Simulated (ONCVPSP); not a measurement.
Building the ONCV potential for Er (Z = 68) (PBEsol, scalar-relativistic).

```
Element                 : Er
Generator               : ONCVPSP 4.0.1
Type                    : optimised norm-conserving Vanderbilt (ONCV)
Functional              : PBEsol
Relativity              : scalar-relativistic
Frozen core             : [Xe] 4f11
Valence charge          : 3
Reference configuration : 5d1 6s2
Partial waves           : 6s: rc 2.95 bohr, ncon 4, nbas 8, qcut 2.9 1/bohr, 2 projectors, debl 0.7 Ha; p scattering state at 0.35 Ha: rc 2.45 bohr, ncon 3, nbas 7, qcut 3.7 1/bohr, 1 projector; 5d: rc 2.35 bohr, ncon 5, nbas 8, qcut 4.7 1/bohr, 2 projectors, debl 3.3 Ha
Local potential         : polynomial inside 2.10 bohr (lpopt 5, dvloc0 0 Ha)
Core correction         : Teter function, fcfact 4.25, rcfact 1.45
```

All-electron outer shells of the reference configuration (PBEsol, scalar-relativistic, ld1.x):

| shell | level (eV) | outermost node (bohr) | outermost maximum (bohr) |
| --- | --- | --- | --- |
| 4f | -9.51 | – | 0.51 |
| 6s | -4.43 | 1.49 | 3.18 |
| 5d | -2.11 | 0.73 | 1.88 |

Q: Does this generation succeed?

A: No. ONCVPSP 4.0.1 stopped with "ERROR pspot: first pseudo wave function has node, program will stop": the optimised pseudo-wave of the first projector has a node, so the radial equation cannot be inverted for a potential. It happened in the s channel.

Timing: the ONCVPSP run behind this lasted 1.1 s of wall time on one thread (processor not recorded).
